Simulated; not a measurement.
System: BNH4, charge 0, multiplicity 3. 
Structure (B3LYP-D3(BJ)/def2-TZVP minimum search):
```xyz
6

B     -0.7870    -0.0736    -0.2274
N      0.6269    -0.0138     0.0546
H     -1.4639    -0.5859     0.6735
H     -1.3479     1.0296    -0.2511
H      1.0217     0.4301     0.8798
H      1.3373    -0.4091    -0.5469
```
Charge 0, spin multiplicity 3.

Basis-set convergence of Hartree-Fock and MP2 correlation energies (hartree) with the program. Frozen core in correlated methods unless marked; unrestricted references for open shells; no spin-orbit coupling. Non-relativistic.

```csv
basis,functions,E(HF),"E(corr, MP2)"
def2-SVPD,72,-81.28479,-0.25758
def2-TZVPPD,142,___,___
```

Task: Some entries are withheld; supply them.

Result: 
- def2-TZVPPD, E(HF): -81.37535
- def2-TZVPPD, E(corr, MP2): -0.30422
